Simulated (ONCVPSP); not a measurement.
# PBEsol ONCV dataset for iodine, scalar-relativistic all-electron reference.

The input file (ONCVPSP 4.0.1):

```
# ATOM AND REFERENCE CONFIGURATION
# atsym  z   nc   nv     iexc    psfile
  I 53.00    8    3  -116133      upf
#
#   n    l    f
    1    0    2.00
    2    0    2.00
    2    1    6.00
    3    0    2.00
    3    1    6.00
    3    2   10.00
    4    0    2.00
    4    1    6.00
    4    2   10.00
    5    0    2.00
    5    1    4.50
#
# PSEUDOPOTENTIAL AND OPTIMIZATION
# lmax
    2
#
#   l,   rc,      ep,       ncon, nbas, qcut
    0    1.50    0.00    3    6    5.30
    1    1.75    0.00    3    7    4.80
    2    1.15    0.00    5    9   11.40
#
# LOCAL POTENTIAL
# lloc, lpopt,  rc(5),   dvloc0
    4    5    1.00    0.00
#
# VANDERBILT-KLEINMAN-BYLANDER PROJECTORs
# l, nproj, debl
    0    2    2.70
    1    1    1.50
    2    3    1.20
#
# MODEL CORE CHARGE
# icmod, fcfact, rcfact
    3    4.25    1.25
#
# LOG DERIVATIVE ANALYSIS
# epsh1, epsh2, depsh
   -4.00    5.00    0.02
#
# OUTPUT GRID
# rlmax, drl
    6.00    0.01
#
# TEST CONFIGURATIONS
# ncnf
    4
# nvcnf
#   n    l    f
    3
    4    2   10.00
    5    0    2.00
    5    1    5.00
#
    3
    4    2   10.00
    5    0    2.00
    5    1    4.00
#
    3
    4    2   10.00
    5    0    2.00
    5    1    3.00
#
    3
    4    2   10.00
    5    0    2.00
    5    1    2.00
#
```

Command:

```bash
oncvpsp.x < I.dat > I.out
```

The program printed (shortened: citation, most of the input echo, consistency checks and plot data are left out):

```
ONCVPSP  (Optimized Norm-Conservinng Vanderbilt PSeudopotential)
scalar-relativistic version 4.0.1

#   n    l    f        energy (Ha)
    1    0    2.00    -1.2117474E+03
    2    0    2.00    -1.8737218E+02
    2    1    6.00    -1.6821607E+02
    3    0    2.00    -3.7944179E+01
    3    1    6.00    -3.1737606E+01
    3    2   10.00    -2.2436762E+01
    4    0    2.00    -6.7965072E+00
    4    1    6.00    -4.8504811E+00
    4    2   10.00    -2.0141706E+00
    5    0    2.00    -7.9914843E-01
    5    1    4.50    -4.0837465E-01

Reference configufation results
  iterations    25
  all-electron total energy (Ha)   -7.11325938D+03

Begin loop to  construct optimized pseudo wave functions
and semi-local pseudopoentials for all angular momenta

   Wellstate for l =  0  n =  7
     eigenvalue =   1.9009
     asymptotic potential =   2.4009
     half-point radius =  3.7009

Calculating optimized projector #   1

 for l=   0

    Fraction of norm inside rc  0.250532
    Optimizing pswf for qcut=   5.30 a_B^-1,  ecut=  14.07 Ha
    Residual kinetic energy error=  4.09D-04 Ha
 ERROR pspot:  first pseudo wave function has node,          program will stop
 ERROR pspot: try changing psp parameters for this l
```

The run stopped because the optimised pseudo-wave of the first projector has a node, so the radial equation cannot be inverted for a potential.

The run took about 0.18 s on one core of a shared server CPU.
